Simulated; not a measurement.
## One elementary step

Start structure (C$_{4}$H$_{11}$AlO, closed shell), relaxed at PBE0-D4/def2-TZVP:

```json
{"atom": "Al1", "x (Å)": "0.5795", "y (Å)": "0.4934", "z (Å)": "0.9894"}
{"atom": "C2", "x (Å)": "0.4985", "y (Å)": "-0.4522", "z (Å)": "-0.7398"}
{"atom": "C3", "x (Å)": "-0.4588", "y (Å)": "-1.6426", "z (Å)": "-0.6959"}
{"atom": "C4", "x (Å)": "0.0921", "y (Å)": "0.5188", "z (Å)": "-1.8529"}
{"atom": "H5", "x (Å)": "-0.8974", "y (Å)": "0.9526", "z (Å)": "-1.6696"}
{"atom": "C6", "x (Å)": "-0.9856", "y (Å)": "0.7780", "z (Å)": "2.1121"}
{"atom": "O7", "x (Å)": "2.0452", "y (Å)": "1.1488", "z (Å)": "1.5641"}
{"atom": "H8", "x (Å)": "1.5042", "y (Å)": "-0.8268", "z (Å)": "-0.9727"}
{"atom": "H9", "x (Å)": "-0.1495", "y (Å)": "-2.4013", "z (Å)": "0.0293"}
{"atom": "H10", "x (Å)": "-0.5283", "y (Å)": "-2.1370", "z (Å)": "-1.6731"}
{"atom": "H11", "x (Å)": "-1.4735", "y (Å)": "-1.3324", "z (Å)": "-0.4246"}
{"atom": "H12", "x (Å)": "0.7963", "y (Å)": "1.3491", "z (Å)": "-1.9637"}
{"atom": "H13", "x (Å)": "0.0352", "y (Å)": "0.0107", "z (Å)": "-2.8239"}
{"atom": "H14", "x (Å)": "-1.3306", "y (Å)": "-0.1638", "z (Å)": "2.5522"}
{"atom": "H15", "x (Å)": "-0.7754", "y (Å)": "1.4693", "z (Å)": "2.9314"}
{"atom": "H16", "x (Å)": "-1.8272", "y (Å)": "1.1776", "z (Å)": "1.5374"}
{"atom": "H17", "x (Å)": "2.8756", "y (Å)": "1.0579", "z (Å)": "1.1004"}
```

The step: C₄H₁₁AlO ([CH3][CH]([CH3])[Al]([CH3])[OH]) → CH₅AlO ([CH3][AlH][OH]) + C₃H₆ (C=CC); bonds formed: Al1–H5; bonds broken: Al1–C2, C4–H5. Program: an electronic-structure code. Basis: def2-TZVPP and def2-QZVPP. Cores are frozen in the correlated methods. Extrapolation: Hartree–Fock as exp(−7.88 √X), correlation as X^−2.97. Energies below are by CCSD(T) at an estimated basis limit (MP2 extrapolated from triple and quadruple zeta, plus CCSD(T) − MP2 in triple zeta).

Problem. What are the electronic barrier and the energy of the step, from the start structure to the end structure? (Judge from chemistry; the value comes from the calculation.)

Solution. Computed: Barrier 1.704 eV; step energy 0.769 eV (uphill); reverse barrier, their difference, 0.935 eV. Barrier and step energy count from the start structure, the reverse barrier from the end structure.

The saddle point: One imaginary mode of 732i cm⁻¹.
```
  pair  start (Å)  saddle (Å)  end (Å)
Al1–H5       3.08        1.68     1.59
Al1–C2       1.97        2.13     2.67
 C4–H5       1.10        1.67     2.81
```

Zero-point energy (harmonic, PBE0-D4): ZPE is 3.864 eV at the start and 3.744 eV at the saddle, so the barrier goes from 1.704 to 1.584 eV.

T1 diagnostic: at most 0.014.

Such eliminations are a main way in which metal alkyl precursors decompose in metal-organic vapour deposition.

Labels in which every atom is bracketed show which atoms are joined, not bond orders.

For scale, one of the runs: CCSD(T)/def2-TZVPP, 351 basis functions, launched by `dft run in.yaml --threads 2 --pin off --events-out ev --progress --plain --max-ram 32768MiB --backend cuda --devices 0, --max-vram 18GiB`. Time: 25 s of wall clock on 2 CPU threads of an AMD EPYC 7R13 and a share of one NVIDIA H100; the host was shared. Peak host memory: 0.85 GiB.
